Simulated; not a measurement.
All-electron atom: the boron ion B2+ in [He] 2s1 (the NIST ground configuration).

Calculated with a radial shooting solver on a logarithmic mesh with Libxc functionals: scalar-relativistic Kohn-Sham, exchange-only B88, spin-polarised, spherical densities, finite nucleus; open shells are filled with parallel spins first; Fermi nuclear charge, rms radius 2.406 fm.

Energy parts (eV):
part                 energy
total              -636.005
kinetic             636.386
electron-nucleus  -1391.518
Hartree             206.570
exchange            -87.443

Orbitals (lengths in bohr, moments of r in powers of bohr):
orbital  occ.  eigenvalue (eV)     <r>
1s up       1        -210.6848  0.3281
1s down     1        -209.9061  0.3276
2s up       1         -32.3092   1.625

The highest occupied level is 2s up at -32.309 eV. Spin moment in Bohr magnetons: 1. The spin density at the nucleus is 2.503 e/bohr^3 (1s 0.033, 2s 2.470). Summed over all electrons, <r^2> = 3.386 bohr^2, which gives a Langevin (diamagnetic) susceptibility term of -2.68 x 10^-6 cm^3/mol. The density falls to 0.001 e/bohr^3 at r = 2.85 bohr. The electron density at the nucleus is 73.08 e/bohr^3 (large components only). For comparison, the ionisation energy in NIST's Atomic Spectra Database is 37.931 eV (measured). In exact Kohn-Sham theory the highest level is minus the ionisation energy, but local and semilocal functionals leave it too shallow, through self-interaction and a potential that decays too fast; potentials with the right tail come closer.

Empty levels of this run are not shown, since the potential may be unsettled where no density lies.

Cost: the run behind this took 0.18 s on one thread (processor not recorded).
